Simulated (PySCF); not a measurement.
Correlation energy of Ge²⁷⁺ (germanium, charge +27)

[He] 2s2 2p1, 2P determinant. Calculation: PySCF 2.14, in an uncontracted even-tempered set (15 s from 7 bohr⁻², ratio 2.5; 9 p from 9.1 bohr⁻², ratio 2.5; 5 d from 38 bohr⁻², ratio 2.7; 4 f from 56 bohr⁻², ratio 2.7); the non-relativistic Hamiltonian (point nucleus). Frozen: nothing; 5 electrons correlated; the 10 highest virtual orbitals of each spin left out.

```
  level  correlation energy (mhartree)
   CCSD                        -330.85
    (T)                          -1.41
CCSD(T)                        -332.26
```

Diagnostics: T1 = 0.00068, D1 = 0.0015, largest double amplitude 0.122.

Is a single reference adequate?

Mostly. T1 lies below 0.03, but a double amplitude of this size points to a near-degeneracy that CCSD handles and MP2 describes poorly.

At this charge a non-relativistic calculation is a model, useful for the Z dependence of the correlation energy.
